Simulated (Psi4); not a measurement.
CH₃Te, doublet, geometry from GFN2-xTB (core potentials on Te).

The Psi4 input:
```
memory 2 GB

molecule {
0 2
C    -1.82151326   -0.03155700   -0.00175844
Te    0.33619276    0.00582441    0.00032455
H    -2.17033767   -0.80747138   -0.66869850
H    -2.18194684   -0.23023642    0.99781385
H    -2.20065958    0.92418062   -0.33544138
}

set {
  basis def2-svp
  reference uks
}

energy('wb97m-v')
print_variables()
```

Problem. Predict the dipole moment from Psi4 1.11 with WB97M-V/def2-SVP.

Solution. 1.08 D

Problem. Give the total energy at the level WB97M-V/def2-SVP.

Solution. -307.8078 Eh

Problem. What nuclear repulsion energy does WB97M-V/def2-SVP give?

Solution. 59.0363 Eh

These values belong to the state on which the SCF converged, which isn't shown to be the lowest.

Problem. Roughly what does it cost on one core?

Solution. very roughly 70 core-seconds.
